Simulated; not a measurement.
```yaml
crystal:
  periodic: [false, false, false]
  atoms:
    - {symbol: C, position_ang: [-0.122333, 1.358399, -0.362157]}
    - {symbol: N, position_ang: [-0.726885, 0.216460, 0.223315]}
    - {symbol: Si, position_ang: [0.073391, -1.298563, 0.391979]}
    - {symbol: F, position_ang: [-0.905884, -2.310355, 1.134523]}
    - {symbol: H, position_ang: [-0.651436, 2.275599, -0.086694]}
    - {symbol: H, position_ang: [0.949642, 1.477039, -0.146803]}
    - {symbol: H, position_ang: [-0.201060, 1.267949, -1.458668]}
    - {symbol: H, position_ang: [1.291752, -1.159167, 1.230414]}
    - {symbol: H, position_ang: [0.381214, -1.873461, -0.943010]}
basis:
  gaussian: {orbitals: ANO-RCC-VTZP}
magnetization: {spin_polarized: true, initial_magnetization: 1}
hamiltonian: {xc: {name: r2SCAN0}, dispersion: d3bj}
accuracy: high
```

```sh
$ dft run in.yaml --threads 4 --pin off --events-out ev --progress --plain --max-ram 10444MiB
```

It prints (some lines left out):

```
Warning: the engine holds no damping parameters fitted to this dispersion correction and functional, so the run takes those fitted to r2scan0 beside the three-body term, which d3bj leaves out (hamiltonian.dispersion, under Limitations)
Functional definition: r2SCAN0
  name "r2SCAN0"
  cite "Bursch, Neugebauer, Ehlert & Grimme, J. Chem. Phys. 156, 134105 (2022) doi:10.1063/5.0086040"
  cite "Furness, Kaplan, Ning, Perdew & Sun, J. Phys. Chem. Lett. 11, 8208 (2020) doi:10.1021/acs.jpclett.0c02405"
  cite "Furness, Kaplan, Ning, Perdew & Sun, J. Phys. Chem. Lett. 11, 9248 (2020) doi:10.1021/acs.jpclett.0c03077"
  parent r2scan
  parameter a = 0.25
  parameter k0 = 0.174
  parameter k1 = 0.065
  parameter a1 = 4.9479
  exchange = (1 - a)*r2scan_x(k0 = k0, k1 = k1, a1 = a1) + a*exact_x
  correlation = r2scan_c
3721 factors; integrals over basis functions are off by at most 3.4e-9 eV
mean field evaluation 1: about -13215.7779 eV, gradient 3.9e1 eV
mean field evaluation 2: about -13210.4303 eV, gradient 5.2e1 eV
mean field evaluation 4: about -13221.9764 eV, gradient 3.2e0 eV
mean field evaluation 8: about -13222.1873 eV, gradient 2.3e-1 eV
mean field evaluation 16: about -13222.1877 eV, gradient 5.1e-4 eV
mean field evaluation 32: about -13222.1877 eV, gradient 6.7e-8 eV
mean field -13222.18770523 eV, -485.9064358466 hartree, gradient 2.6e-8 eV, S^2 0.757253; 2 other end points of the search recorded, 0 dependent functions left out
reference -13222.18770959 eV, -485.9064360066 hartree; 21, 20 occupied and 173, 174 virtual orbitals, 3721 factors
Total energy: -13222.23548595 eV, -485.9081917557 hartree
Relativity: scalar
```

Run time 55 s (4 threads of an Arm Neoverse V2 on a shared host); peak host memory 1.6 GiB.
